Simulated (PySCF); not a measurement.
Spectra and structures to be paired. Computed with PySCF, TDDFT CAM-B3LYP/def2-SVPD, vertical, gas phase, core orbitals frozen in the response. Geometries: GFN2-xTB; one conformer of each isolated species. Triplets are in the Tamm–Dancoff approximation. Ions are computed without counter-ions or solvent.

A. `CC1=C(C)[PH2+]C=C1`
B. `CN1CCC(C=O)=C1F`
C. `O=C(O)C(F)(F)C(F)(F)F`
D. `C=C(c1conc1F)C#C`
E. `C1CC=C[PH+](C)C=1`

Lowest singlet levels (six at most, fewer where fewer were computed) with oscillator strengths:

1. 6.29 eV (f 0.002); 6.77 eV (f 0.119); 7.12 eV (f 0.024); 7.26 eV (f 0.006); 7.39 eV (f 0.000); 7.58 eV (f 0.693); T1 4.32 eV
2. 4.24 eV (f 0.001); 4.91 eV (f 0.502); 5.30 eV (f 0.046); 6.05 eV (f 0.000); 6.42 eV (f 0.004); 6.91 eV (f 0.009); T1 3.07 eV
3. 5.67 eV (f 0.002); 8.07 eV (f 0.051); 8.51 eV (f 0.012); 8.68 eV (f 0.153); 8.95 eV (f 0.005); 9.42 eV (f 0.023); T1 5.14 eV
4. 5.48 eV (f 0.320); 5.66 eV (f 0.000); 6.04 eV (f 0.041); 6.15 eV (f 0.097); 6.35 eV (f 0.000); 6.74 eV (f 0.006); T1 3.17 eV
5. 3.92 eV (f 0.044); 5.59 eV (f 0.001); 6.48 eV (f 0.008); 6.50 eV (f 0.000); 6.51 eV (f 0.045); 6.77 eV (f 0.000); T1 2.43 eV

Task: Which spectrum belongs to which structure?

Result: 1 = E, 2 = B, 3 = C, 4 = D, 5 = A.
- A: S1 at 3.92 eV, HOMO→LUMO (98%); Löwdin shares by element: HOMO carbon 74% or more (atoms not listed hold the other 26%); LUMO carbon 53% or more, phosphorus 14% (atoms not listed hold the other 34%); HOMO -12.81 and LUMO -5.66 eV.
- B: S1 at 4.24 eV, HOMO-1→LUMO (90%); Löwdin shares by element: HOMO carbon 38% or more, nitrogen 23%, oxygen 12% (atoms not listed hold the other 27%); LUMO carbon 44% or more, oxygen 20%, nitrogen 11% (atoms not listed hold the other 25%); HOMO -7.29 and LUMO 0.24 eV.
- C: S1 at 5.67 eV, HOMO→LUMO (94%); S1 has the pattern of n→π* at C=O; HOMO -10.91 and LUMO -0.29 eV.
- D: S1 at 5.48 eV, HOMO→LUMO (89%); Löwdin shares by element: HOMO carbon 65% or more (atoms not listed hold the other 35%); LUMO carbon 67% or more (atoms not listed hold the other 33%); HOMO -8.52 and LUMO -0.59 eV; point group Cs, 2 of its 6 listed states under f = 0.0005.
- E: S1 at 6.29 eV, HOMO→LUMO (97%); Löwdin shares by element: HOMO carbon 62% or more (atoms not listed hold the other 38%); LUMO carbon 68% or more (atoms not listed hold the other 32%); HOMO -13.73 and LUMO -4.15 eV; point group Cs, 1 of its 6 listed states under f = 0.0005.

Timing: 5 timed runs behind this (TDDFT CAM-B3LYP/def2-SVPD; inputs of 11 to 17 atoms) took 42 s to 2 min of wall time each (median 75 s), on one thread of Arm Neoverse V2 (where recorded). Some hosts were shared with other jobs, which can slow a run.
